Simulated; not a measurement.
Values are calculated unless marked as measured or tabulated.
Question: Isoelectronic series with 59 electrons, all held in the configuration [Xe] 4f3 6s2, which need not be the ground one along the series. Code: a radial shooting solver on a logarithmic mesh with Libxc functionals. Model: Dirac Kohn-Sham, PBE, spin-unpolarised, spherical densities, finite nucleus; open shells fill j = l - 1/2 first; Fermi nuclear charge, rms radius of each element as measured or else 0.836 A^(1/3) + 0.57 fm. Total energies (hartree) and orbital eigenvalues (eV) (* marks an orbital that is empty in some or all of the ions):

ion,E (hartree),4f7/2*,4f5/2,6s1/2
Pr,-9242.1627,-0.9983,-1.3359,-3.4565
Ho8+,-12602.1326,-190.0769,-191.6386,-87.6763
Re16+,-16588.9631,-509.8868,-513.7498,-235.5163
Bi24+,-21251.5657,-943.5246,-951.3057,-442.4166
Es40+,-32907.9375,-2137.018,-2159.939,-1041.373
Bh48+,-40140.0137,-2893.062,-2928.634,-1443.029
Mc56+,-48567.0180,-3753.282,-3805.972,-1923.468

Estimate the row of Pa32+.

Answer: E (hartree) -26658.8126; 4f7/2* -1486.642; 4f5/2 -1500.551; 6s1/2 -709.7993.

Time and hardware: 8 timed runs behind this took 0.15 to 0.16 s of wall time each (median 0.15 s), on one thread (processor not recorded).
